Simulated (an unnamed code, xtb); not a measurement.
One start, two levels: Ge(OMe)4, ligands placed rigidly round Ge3: tetrahedral.

```xyz
21

C      0.9144     2.3881     1.5122
O      0.9709     0.9709     1.6025
Ge     0.4314    -0.1727     0.3987
O      0.1651     0.6558    -1.1118
C     -0.6477     0.2331    -2.1975
O     -1.0577    -0.9134     0.9263
C     -2.2010    -0.2386     1.4301
O      1.6514    -1.4078     0.1794
C      1.7497    -2.3048    -0.9167
H      0.6033     2.7611     2.4919
H      0.1993     2.7240     0.7573
H      1.9076     2.7749     1.2667
H     -1.3906     1.0090    -2.3918
H     -1.1506    -0.7104    -1.9915
H     -0.0098     0.1101    -3.0744
H     -1.9237     0.5302     2.1515
H     -2.7699     0.2195     0.6188
H     -2.8115    -0.9985     1.9203
H      0.7800    -2.7284    -1.1857
H      2.1678    -1.7982    -1.7888
H      2.4216    -3.1042    -0.5975
```
Charge 0, spin multiplicity 1.

With GFN2-xTB in xtb 6.7.1 the first stationary point (minimum) lies 5.55 kcal/mol below the start; the intended bonds are there, in a shape that is four-coordinate with largest angles of 117° and 117°; point group S4.

What does PBE0/def2-SVP, restricted (unnamed code) give from the same start?

The same connectivity: the first stationary point (minimum) lies 6.99 kcal/mol below the start; the intended bonds are there, in a shape that is tetrahedral; point group S4.
Distances (Å): C1–O2 1.408, C1–H10 1.101, C1–H11 1.103, C1–H12 1.105, O2–Ge3 1.754, Ge3–O4 1.754, Ge3–O6 1.754, Ge3–O8 1.754, O4–C5 1.408, C5–H13 1.101, C5–H14 1.105, C5–H15 1.103, O6–C7 1.408, C7–H16 1.103 (the first ones only); angles (°): O2–C1–H10 108.1, O2–C1–H11 112.2, O2–C1–H12 111.8, H10–C1–H11 108.4, H10–C1–H12 108.0, H11–C1–H12 108.3, C1–O2–Ge3 121.9, O2–Ge3–O4 106.5, O2–Ge3–O6 106.5, O2–Ge3–O8 115.6, O4–Ge3–O6 115.6, O4–Ge3–O8 106.5, O6–Ge3–O8 106.5, Ge3–O4–C5 121.9 (the first ones only).  Bonds are judged by distance (1.2 times the sum of covalent radii, 1.32 for bridging hydrogen, 1.5 where pieces are held stiffly; atoms across a flat four-ring of two O, N, S or halogen bridges, and doubly bridged s-block atoms, are not joined).
